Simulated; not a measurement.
`C#[C][Hf]([F])([F])[F]` and `C#[C][Zr]([F])([F])[F]` differ in one element.

PBE0-D4/def2-TZVP geometries, multiplicity 1.

Elements past krypton have def2 core potentials.

| property | `C#[C][Hf]([F])([F])[F]` |
| --- | --- |
| ideal-gas entropy at 298 K and 1 bar (rigid rotor, harmonic PBE0-D4/def2-TZVP) / J/(mol·K) | 376 |
| size of the dipole moment (PBE/def2-TZVPP) / D | 1.41 |
| HOMO–LUMO gap (B3LYP/def2-TZVPP) / eV | 6.57 |
| size of the dipole moment (B3LYP/def2-TZVPP) / D | 1.54 |
| HOMO–LUMO gap (PBE/def2-TZVPP) / eV | 4.99 |
| HOMO energy (B3LYP/def2-TZVPP) / eV | -8.49 |

Q: Give the same properties after the change, and the shifts. (An estimate is asked.)

A: The calculation gave: 
| property | `C#[C][Zr]([F])([F])[F]` | shift |
| --- | --- | --- |
| ideal-gas entropy at 298 K and 1 bar (rigid rotor, harmonic PBE0-D4/def2-TZVP) / J/(mol·K) | 370 | -6 |
| size of the dipole moment (PBE/def2-TZVPP) / D | 1.36 | -0.05 |
| HOMO–LUMO gap (B3LYP/def2-TZVPP) / eV | 6.18 | -0.39 |
| size of the dipole moment (B3LYP/def2-TZVPP) / D | 1.50 | -0.04 |
| HOMO–LUMO gap (PBE/def2-TZVPP) / eV | 4.62 | -0.37 |
| HOMO energy (B3LYP/def2-TZVPP) / eV | -8.46 | 0.03 |

Dipoles are sizes alone; their direction can turn.

B3LYP here is the variant with VWN-RPA as its local correlation; programs differ in this.

Positive LUMOs are unbound, so they and the gaps depend on the basis.

Wall-clock times of runs on species here (7 atoms): PBE0-D4/def2-TZVPP single point (2 runs), 2.2 to 2.7 s each; PBE0-D4/def2-TZVP relaxation (2 runs), 18 to 23 s each; PBE0-D4/def2-TZVP vibrational analysis (2 runs), 85 s to 1.7 min each. They ran on 4 threads of Arm Neoverse V1 or Arm Neoverse V2. The hosts were shared with other jobs. The program was a development build.
